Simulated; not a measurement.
Cost and result for the atomization energy of `[SiH3]CBS` (11 atoms, 10 bonds).

```xyz
11

Si    0.1096    0.6667    1.3335
C     0.7276   -0.3647   -0.1212
B    -0.0784    0.0096   -1.3870
S    -1.5761   -0.7955   -1.9210
H    -1.2850    0.2801    1.6727
H     0.9734    0.4350    2.5220
H     0.1364    2.1151    1.0015
H     0.6277   -1.4123    0.1790
H     1.7899   -0.1243   -0.2304
H     0.2302    0.9371   -2.0766
H    -1.6554   -1.7468   -0.9724
```

The species carries charge 0 and has multiplicity 1. Geometry: relaxed with PBE0-D4/def2-TZVP. It is one conformer, not always the lowest. Program: an electronic-structure code. All runs use 2 threads of an Arm Neoverse V1 on a shared host. Times are those of one run each, without the atoms' runs, and a repeat can differ threefold. Electronic energies, without spin–orbit coupling; frozen cores. CCSD(T)/CBS adds CCSD(T) − MP2 in def2-TZVPP to the MP2 limit, and its time is that of the two runs behind it. T1 = 0.013. B3LYP takes the VWN-RPA correlation (the form of Gaussian; ORCA's B3LYP/G).

CCSD(T)/CBS is a level of theory with its own doubt, some kJ/mol a heavy atom from the limit and from the frozen cores, so smaller differences don't rank the functionals.

```
                            level  functions  atomization (kcal/mol)  difference from CCSD(T)/CBS  per bond
             revPBE-D4/def2-TZVPP        244                   885.9                         -8.0      -0.8
               PBE0-D4/def2-TZVPP        244                   895.8                          1.9       0.2
              PBE-QIDH/def2-TZVPP        244                   891.6                         -2.3      -0.2
               ωB97X-V/def2-TZVPP        244                   900.5                          6.6       0.7
                 CCSD(T)/def2-SVP         99                   849.2                        -44.7      -4.5
B3LYP-D4/def2-TZVPP (with forces)        244                   896.6                          2.7       0.3
              BHLYP-D4/def2-TZVPP        244                   883.3                        -10.6      -1.1
                   MP2/def2-QZVPP        464                   889.8                         -4.1      -0.4
           LDA (SPW92)/def2-TZVPP        244                  1002.1                        108.2      10.8
                CCSD(T)/CBS(def2)          –                   893.9                          0.0       0.0
               CCSD(T)/def2-TZVPP        244                   874.0                        -19.9      -2.0
                B2PLYP/def2-TZVPP        244                   885.4                         -8.5      -0.8
                B97M-V/def2-TZVPP        244                   903.9                         10.0       1.0
```

Q: Order the runs by time, with rough figures. (Estimate.)

A: The calculation gave: LDA (SPW92)/def2-TZVPP 2 s; revPBE-D4/def2-TZVPP 3.4 s; CCSD(T)/def2-SVP 4.4 s; PBE0-D4/def2-TZVPP 4.9 s; BHLYP-D4/def2-TZVPP 5.5 s; B3LYP-D4/def2-TZVPP (with forces) 8 s; PBE-QIDH/def2-TZVPP 8.5 s; B2PLYP/def2-TZVPP 9 s; ωB97X-V/def2-TZVPP 13 s; B97M-V/def2-TZVPP 15 s; MP2/def2-QZVPP 34 s; CCSD(T)/def2-TZVPP 7.6 min; CCSD(T)/CBS(def2) 8.1 min.

From PBE to PBE0 (25 % exact exchange), in def2-TZVPP and without D4, the atomization energy moves by −4.7 kcal/mol: exact exchange takes away binding that semilocal exchange gives to molecules. In def2-TZVPP, CCSD(T) changes the Hartree–Fock value by +186.5 kcal/mol (the triples alone add +10.0 kcal/mol) and MP2 changes it by +190.7 kcal/mol; breaking electron pairs costs correlation energy, which Hartree–Fock lacks. At CCSD(T), def2-SVP lies −44.6 kcal/mol from the extrapolated value and def2-TZVPP −19.9 kcal/mol: correlation converges slowly with the basis, and small sets miss more of it in the bonded molecule than in its fragments.
